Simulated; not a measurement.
Computed with r2SCAN/cc-pVTZ // PBE0-D3(BJ)/def2-TZVP.

Input:
```yaml
crystal:
  periodic: [false, false, false]
  atoms:
    - { symbol: O, position_ang: [-0.889759, 1.169881, -0.091402] }
    - { symbol: C, position_ang: [-0.720695, -0.020419, -0.003049] }
    - { symbol: Si, position_ang: [1.039173, -0.789511, 0.064338] }
    - { symbol: F, position_ang: [2.102784, 0.406865, -0.016561] }
    - { symbol: H, position_ang: [-1.531504, -0.766816, 0.046674] }
basis:
  gaussian: { orbitals: cc-pVTZ }
hamiltonian:
  xc: r2scan
magnetization:
  spin_polarized: true
  initial_magnetization: 2
```

Output:

```
WARN dft: RAYON_NUM_THREADS=2 ignored (pool sized by the plan → 2); use --threads N
Functional definition: r2SCAN
812 factors; their error is unknown
mean field evaluation 1: about -13681.8290 eV, gradient 4.8e1 eV
mean field evaluation 2: about -13512.1203 eV, gradient 1.6e2 eV
mean field evaluation 4: about -13686.2692 eV, gradient 4.0e1 eV
mean field evaluation 8: about -13692.5719 eV, gradient 2.6e-1 eV
mean field evaluation 16: about -13692.5346 eV, gradient 2.2e-3 eV
mean field -13692.53464019 eV, -503.1913668938 hartree, gradient 3.0e-5 eV, S^2 2.009181; 0 other end points of the search recorded, 0 dependent functions left out
reference -13692.53465029 eV, -503.1913672649 hartree; 20, 18 occupied and 118, 120 virtual orbitals, 812 factors
Total energy: -13692.53465029 eV, -503.1913672649 hartree
```
